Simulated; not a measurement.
Values are calculated unless marked as measured or tabulated.
Q: Species: neutral bohrium. Configuration: [Rn] 5f14 6d5 7s2. Level of theory: Dirac Kohn-Sham, PBE, spin-unpolarised, spherical densities, finite nucleus; open shells fill j = l - 1/2 first; Fermi nuclear charge, rms radius 5.97 fm (estimated from 0.836 A^(1/3) + 0.57 fm) (a radial shooting solver on a logarithmic mesh with Libxc functionals).

Spin-orbit splittings of the eigenvalues, e(l+1/2) - e(l-1/2), with zeta = 2 splitting/(2l+1) and mean radii in bohr:

shell  occ.  splitting (eV)  zeta (eV)  <r> j=l-1/2  <r> j=l+1/2
2p        6            8390       5594      0.03454      0.04705
3p        6            2007       1338       0.1074       0.1297
3d       10           362.3      144.9       0.1108       0.1171
4p        6           561.0      374.0       0.2446       0.2859
4d       10           94.87      37.95       0.2780       0.2894
4f       14           27.35      7.813       0.2696       0.2749
5p        6           154.1      102.8       0.5080       0.5920
5d       10           22.33      8.932       0.6345       0.6613
5f       14           4.080      1.166       0.8223       0.8447
6p        6               ?          ?        1.148        1.408
6d        5           1.583     0.6332        2.129        2.359

Estimate the 6p splitting.

A: 27.52 eV (zeta = 18.35 eV).

Time and hardware: the run behind this took 0.26 s of wall time on one thread (processor not recorded).
